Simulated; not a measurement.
Values are calculated unless marked as measured or tabulated.
Excited configurations of the hassium ion Hs3+: one electron is placed in a higher orbital outside [Rn] 5f14 6d4. The ground configuration is [Rn] 5f14 6d4 7s1. Level of theory: scalar-relativistic Kohn-Sham, BLYP, spin-polarised, spherical densities, finite nucleus; open shells are filled with parallel spins first (spin-orbit coupling, left out, can overturn this in heavy ions); Fermi nuclear charge, rms radius 5.97 fm (estimated from 0.836 A^(1/3) + 0.57 fm) (a radial shooting solver on a logarithmic mesh with Libxc functionals). Excitation = E - E(ground); binding = E(ion) - E, where the ion is the core of charge +4; n* = 4/sqrt(2 binding) in atomic units, and the quantum defect is n - n*.

| outer orbital | excitation (eV) | binding (eV) | n* | quantum defect |
|---|---|---|---|---|
| 6f | 23.387 | 15.465 | 3.752 | 2.248 |
| 7p | 11.927 | 26.924 | 2.843 | 4.157 |
| 7d | 21.910 | 16.941 | 3.585 | 3.415 |
| 7f | 28.812 | 10.040 | 4.656 | 2.344 |

The Delta-SCF ionisation energy is 38.852 eV (NIST Atomic Spectra Database: 37.7 eV, semi-empirical). Self-interaction in the functional shifts the binding energies and quantum defects, so they are the method's values and not measured ones. Open shells are spherical and high-spin; term and fine-structure splittings are not resolved. Spin-orbit splitting is averaged out at the scalar-relativistic level.

Cost: 6 timed runs behind this needed 0.34 to 0.41 s of wall time each (median 0.35 s), on one thread (processor not recorded).
